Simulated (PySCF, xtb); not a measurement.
In(Et)(OH)2 (C2H7InO2), SMILES [OH][In]([CH2]C)[OH].

xtb 6.7.1 with GFN2-xTB at its own geometry gives an orbital gap of 3.35 eV and a dipole moment of 4.44 D.

Coordinates come from a B3LYP-D3(BJ)/def2-SVP optimisation. The structure was generated by enumeration; whether it is a known compound was not checked. The def2 effective core potentials stand for the cores of In; spin–orbit coupling is left out. Other conformers were not sampled.

Question: What does PBE/def2-TZVP (PySCF) give? (An estimate is asked for; the answer gives what the named calculation found.)

Answer: gap 4.32 eV (levels -6.31 and -1.99 eV), dipole 3.16 D.
